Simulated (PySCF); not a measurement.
NICS in isomers of C5H8N2OS.

NICS is the negative of the GIAO shielding at a point without a nucleus: at the ring centre (0) and 1 Å above and below it (1); zz is the component along the ring normal. Level: GIAO PBE0/pcSseg-1 (PySCF, non-relativistic, gas phase) on the GFN2-xTB geometries, one conformer each. Atom numbers follow the mapped SMILES.

**Question.** Order these rings by mean NICS(1)zz, lowest (most negative) first (ppm).
A. ring C3–N4–S5–N6–C7 in `[CH3:1][CH2:2][c:3]1[n:4][s:5][n:6][c:7]1[CH2:8][OH:9]`
B. ring C5–C6–N7–S8–N9 in `[CH3:1][CH:2]([CH3:3])[O:4][c:5]1[cH:6][n:7][s:8][n:9]1`
C. ring C5–N6–C7–S8–N9 in `[CH3:1][CH2:2][O:3][CH2:4][c:5]1[n:6][cH:7][s:8][n:9]1`

**Answer.** C (-32.6), A (-31.0), B (-28.5).

| SMILES | ring | NICS(0) | NICS(1) | NICS(1)zz | HOMA | rms pucker (Å) | ring atoms with four or more neighbours |
| --- | --- | --- | --- | --- | --- | --- | --- |
| CCOCc1ncsn1 | 5-membered ring with 2 N and S; formal bonds all aromatic | -14.2 | -13.1 | -32.6 | – | 0.00 | 0 |
| CCc1nsnc1CO | 5-membered ring with 2 N and S; formal bonds all aromatic | -12.8 | -12.5 | -31.0 | – | 0.00 | 0 |
| CC(C)Oc1cnsn1 | 5-membered ring with 2 N and S; formal bonds all aromatic | -13.0 | -11.4 | -28.5 | – | 0.00 | 0 |

NICS(0) gives another order. The isotropic NICS(1) gives the same order. NICS(1) and NICS(1)zz are means over the two faces.

Timing: 3 timed runs behind this (PBE0/pcSseg-1 NMR shielding; inputs of 17 atoms) took 36 to 54 s of wall time each, on one thread of Intel Xeon Platinum 8259CL or Intel Xeon Platinum 8488C (where recorded). Some hosts were shared, so the times are rough.
